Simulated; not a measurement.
Values are calculated unless marked as measured or tabulated.
Dy III, configuration [Kr] 4d10 4f10 5s1.75 5p6 5d0.25 (fractional occupations, a model configuration).

Code: a radial shooting solver on a logarithmic mesh with Libxc functionals. Model: Dirac Kohn-Sham, LDA (Slater exchange, VWN5 correlation), spin-unpolarised, spherical densities, finite nucleus; open shells fill j = l - 1/2 first; Fermi nuclear charge, rms radius 5.2218 fm.

Energy parts (eV):
part                      energy
total                 -330841.09
kinetic                362746.54
electron-nucleus      -814992.96
Hartree                128374.83
exchange-correlation    -6969.50

Orbitals (lengths in bohr, moments of r in powers of bohr; <r^-3> diverges for s and p1/2):
orbital  occ.  eigenvalue (eV)   <r^-3>  small-component weight
1s1/2       2        -53556.33        -                6.06e-02
2s1/2       2        -8927.443        -                1.35e-02
2p1/2       2        -8495.496        -                1.35e-02
2p3/2       4        -7696.210    11000                1.25e-02
3s1/2       2        -1997.900        -                4.30e-03
3p1/2       2        -1808.799        -                4.25e-03
3p3/2       4        -1642.877     2363                3.95e-03
3d3/2       4        -1316.258    400.2                3.84e-03
3d5/2       6        -1279.987    352.8                3.75e-03
4s1/2       2        -406.5034        -                1.38e-03
4p1/2       2        -331.9051        -                1.30e-03
4p3/2       4        -294.6648    530.6                1.19e-03
4d3/2       4        -171.5155    76.44                1.02e-03
4d5/2       6        -164.7760    66.29                9.86e-04
4f5/2       6         -18.7001    9.284                5.74e-04
4f7/2       4         -17.8146    8.880                5.60e-04
5s1/2    1.75         -63.9911        -                2.84e-04
5p1/2       2         -43.7350        -                2.23e-04
5p3/2       4         -38.9047    67.56                1.96e-04
5d3/2    0.25         -14.3869    4.103                8.09e-05
5d5/2       0         -14.0357    3.494                7.72e-05
5f5/2       0          -3.9910  0.07034                9.41e-06
5f7/2       0          -3.9844  0.07398                9.66e-06
6s1/2       0         -14.8400        -                4.81e-05
6p1/2       0         -10.7525        -                3.52e-05
6p3/2       0         -10.1146    9.201                3.26e-05
6d3/2       0          -5.3821   0.7256                1.70e-05
6d5/2       0          -5.3189   0.6352                1.66e-05

The highest occupied level is 5d3/2 at -14.387 eV. The configuration is held as typed, so some empty levels lie below it. Summed over all electrons, <r^2> = 39.12 bohr^2, which gives a Langevin (diamagnetic) susceptibility term of -31 x 10^-6 cm^3/mol. The electron density at the nucleus is 7.371e+05 e/bohr^3.

Run time: the run behind this took 0.18 s on one thread (processor not recorded).
